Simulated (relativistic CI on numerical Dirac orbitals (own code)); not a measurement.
## Rg XLVII: sensitivity of the levels to the model

Base calculation: Dirac-Coulomb-Breit CI, KLI orbitals optimised for each configuration, model QED, unscaled Slater integrals.

CI space (outside the closed core [Kr] 4d10): 4f¹⁴5s²5p³, 4f¹⁴5s²5p²5d, 4f¹⁴5s5p⁴, 4f¹⁴5s²5p5d², 4f¹⁴5p⁵, 4f¹⁴5s²5p²5f, 4f¹⁴5s5p³5d, 4f¹⁴5s²5p²5g, 4f¹⁴5s²5p5f², 4f¹⁴5s5p³5f, 4f¹⁴5p³5d², 4f¹²5s²5p⁵, 4f¹⁴5s²5p5d5f, 4f¹⁴5s5p³5g, 4f¹⁴5s²5p²6s, 4f¹³5s²5p⁴. Levels of other configurations are missing.

Variants: (1) valence Slater integrals scaled by 0.9; (2) QED terms removed; (3) Breit term removed. Shifts of the energy above 4f¹⁴5s²5p³ ²P°3/2, in eV, for the lowest level and the first level of each name with at least 55 % of one term (blank where a level changes its place among those of its configuration and J or its character, or is not in the variant):

```
             Level     Base    Δ(1)    Δ(2)    Δ(3)
 4f¹⁴5s²5p³ ²P°3/2    0.000   0.000   0.000   0.000
 4f¹⁴5s²5p³ ⁴S°3/2  246.049  +0.666  +0.062  +2.569
 4f¹⁴5s²5p³ ²D°5/2  250.478  +0.249  +0.063  +2.602
 4f¹⁴5s²5p³ ²P°1/2  256.810  -0.362  +0.063  +2.558
   4f¹⁴5s5p⁴ ⁴P5/2  358.160  +1.090  +1.725  +0.938
   4f¹⁴5s5p⁴ ²S1/2  372.562  -0.242  +1.710  +0.927
4f¹⁴5s²5p²5d ⁴D1/2  413.183  +0.822  +0.589  +2.991
4f¹⁴5s²5p²5d ²G9/2  459.019  +0.478  +0.511  +3.700
4f¹⁴5s²5p²5d ²F7/2  473.038  -0.874  +0.513  +3.685
   4f¹⁴5s5p⁴ ⁴P3/2  608.000  +1.077  +1.783  +3.473
   4f¹⁴5s5p⁴ ²D5/2  616.651  +0.292  +1.779  +3.538
   4f¹⁴5s5p⁴ ²P1/2  626.730  -0.700  +1.776  +3.517
```

At this charge energies of transitions that change n are usually good to better than 1 %, and those within a shell (Δn = 0) to a few per cent.

Ionisation energy from the two ground configurations alone: base 1910.25 eV; QED terms removed 1910.67 eV; Breit term removed 1912.35 eV.

LS names give the leading component of a level, which can be under half, so a name can repeat, a term be missing and a line seem to break the LS rules.

Cost: 4 timed runs behind this needed 1.5 to 1.8 s of wall time each, on one thread (processor not recorded).
